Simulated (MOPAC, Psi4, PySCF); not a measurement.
Approach curve of the dimer CHF3 ··· BF3 (SMILES FC(F)F and FB(F)F). Monomers: optimised at B3LYP-D3(BJ) (def2-TZVP), held rigid. Orientation: lowest of the rigid-body minima from ten starts at GFN2-xTB. The monomers approach along the line of their centres of mass (distance R); nothing else relaxes.

Computed with: PM7, restricted, heats of formation (MOPAC); RKS-B3LYP/6-31G* = restricted B3LYP/6-31G*, spherical d, no counterpoise correction in PySCF; RKS-B3LYP/6-311+G** = restricted B3LYP/6-311+G**, spherical d, no counterpoise correction run with PySCF; SAPT0/jun-cc-pVDZ, frozen core (Psi4).

Interaction energies in kJ/mol; the last columns give the difference from SAPT0:

| R / Å | PM7 | RKS-B3LYP/6-31G* | RKS-B3LYP/6-311+G** | SAPT0/jun-cc-pVDZ | PM7 − SAPT0/jun-cc-pVDZ | RKS-B3LYP/6-31G* − SAPT0/jun-cc-pVDZ | RKS-B3LYP/6-311+G** − SAPT0/jun-cc-pVDZ |
|---|---|---|---|---|---|---|---|
| 3.13 | 25.85 | 6.59 | 25.67 | 16.71 | 9.14 | -10.12 | 8.96 |
| 3.34 | 8.08 | -8.80 | 6.45 | 0.41 | 7.66 | -9.21 | 6.04 |
| 3.57 | -0.86 | -13.91 | -1.96 | -5.86 | 5.00 | -8.05 | 3.90 |
| 3.75 | -3.91 | -13.90 | -4.22 | -7.06 | 3.15 | -6.85 | 2.84 |
| 3.96 | -5.30 | -11.92 | -4.78 | -6.80 | 1.50 | -5.13 | 2.02 |
| 4.13 | -5.56 | -9.72 | -4.54 | -6.09 | 0.53 | -3.63 | 1.55 |
| 4.41 | -5.28 | -6.15 | -3.75 | -4.75 | -0.53 | -1.41 | 1.00 |
| 4.73 | -4.60 | -3.21 | -2.81 | -3.44 | -1.16 | 0.22 | 0.63 |
| 5.28 | -3.09 | -1.04 | -1.63 | -1.97 | -1.12 | 0.93 | 0.33 |
| 5.98 | -1.47 | -0.42 | -0.88 | -1.04 | -0.44 | 0.61 | 0.15 |
| 6.91 | -0.54 | -0.20 | -0.43 | -0.50 | -0.04 | 0.30 | 0.07 |
| 8.28 | -0.26 | -0.08 | -0.16 | -0.20 | -0.05 | 0.12 | 0.04 |

PM7 is furthest from SAPT0/jun-cc-pVDZ at 3.13 (9.14 kJ/mol, above); its mean absolute difference over the points is 2.53 kJ/mol.

RKS-B3LYP/6-31G* is furthest from SAPT0/jun-cc-pVDZ at 3.13 (-10.12 kJ/mol, below); its mean absolute difference over the points is 3.88 kJ/mol.

RKS-B3LYP/6-311+G** is furthest from SAPT0/jun-cc-pVDZ at 3.13 (8.96 kJ/mol, above); its mean absolute difference over the points is 2.29 kJ/mol.
